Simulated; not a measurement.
Harmonic frequencies (cm⁻¹) at PBE0-D4/def2-TZVP from the program: 124, 133, 214, 241, 264, 295, 452, 575, 613, 843, 956, 3899.

Each molecule was computed in one conformer, which needn't be the lowest.

Question: Which molecule is it?
A. `S[B]S`•
B. `O[Si](O)([S])Cl`•
C. `O[Si]([S])(Cl)Cl`•
D. `N#[C][Sn]([Cl])[Cl]`•

Answer: C.

Wall times of runs on species here: PBE0-D4/def2-TZVP vibrational analysis (4 runs), 23 s to 8.2 min each. They ran on 2 to 4 threads of AMD EPYC 7R13 or Arm Neoverse V2 (where recorded). Some shared hosts; development build.
